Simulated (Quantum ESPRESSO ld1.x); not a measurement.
Task: The table gives one normalised radial function P(r) = r R(r) (large component) of Ra3+ in [Hg] 6p4.5 7p0.5 (r in bohr). Calculated with ld1.x of Quantum ESPRESSO 7.5: Dirac Kohn-Sham, BLYP, spin-unpolarised, spherical densities, point nucleus; open shells are shared between the two j in proportion to 2j + 1.

| r | P |
|---|---|
| 0.003315 | 0.1057 |
| 0.00389 | 0.1113 |
| 0.004565 | 0.1154 |
| 0.005357 | 0.1175 |
| 0.006287 | 0.1167 |
| 0.007377 | 0.1121 |
| 0.008657 | 0.1028 |
| 0.01016 | 0.0878 |
| 0.01192 | 0.0664 |
| 0.01399 | 0.0381 |
| 0.01642 | 0.0031 |
| 0.01927 | -0.0373 |
| 0.02261 | -0.0805 |
| 0.02653 | -0.1223 |
| 0.03114 | -0.1568 |
| 0.03654 | -0.1763 |
| 0.04288 | -0.1732 |
| 0.05032 | -0.1409 |
| 0.05905 | -0.0772 |
| 0.0693 | 0.0130 |
| 0.08132 | 0.1148 |
| 0.09467 | 0.2002 |
| 0.1111 | 0.2493 |
| 0.1304 | 0.2299 |
| 0.153 | 0.1305 |
| 0.1795 | -0.0322 |
| 0.2107 | -0.2099 |
| 0.2473 | -0.3329 |
| 0.2902 | -0.3370 |
| 0.3405 | -0.1961 |
| 0.3996 | 0.0553 |
| 0.4689 | 0.3258 |
| 0.5503 | 0.5005 |
| 0.6458 | 0.4904 |
| 0.7578 | 0.2735 |
| 0.8893 | -0.0909 |
| 1.044 | -0.4875 |
| 1.225 | -0.7960 |
| 1.437 | -0.9395 |
| 1.687 | -0.9056 |
| 1.979 | -0.7395 |
| 2.323 | -0.5165 |
| 2.726 | -0.3078 |
| 3.198 | -0.1549 |
| 3.753 | -0.0646 |
| 4.405 | -0.0217 |
| 5.169 | -0.0057 |
| 6.066 | -0.0011 |
| 7.118 | -0.0002 |
| 8.353 | 0.0000 |
| 9.803 | 0.0000 |
| 11.5 | 0.0000 |
| 13.5 | 0.0000 |

Which n and l does it have? It may be an empty orbital.

Result: n = 6, l = 0: the number of nodes gives n - l - 1 = 5, the rise at small r points to l (this Dirac orbital starts as r^gamma with gamma = sqrt((l + 1)^2 - (Z/c)^2) = 0.77; the j = 1/2 orbital of l + 1 starts with the same power, but with a smaller coefficient, and then steepens), and the extent must fit the shell. The curve is that of 6s1/2. 6s1/2: eigenvalue -60.346 eV, 5 radial nodes at r = 0.0166, 0.0679, 0.174, 0.387, 0.857 bohr, <r> = 1.64 bohr, 90 % of the charge inside 2.32 bohr.

Timing: the calculation behind this needed 1 s on one thread (processor not recorded).
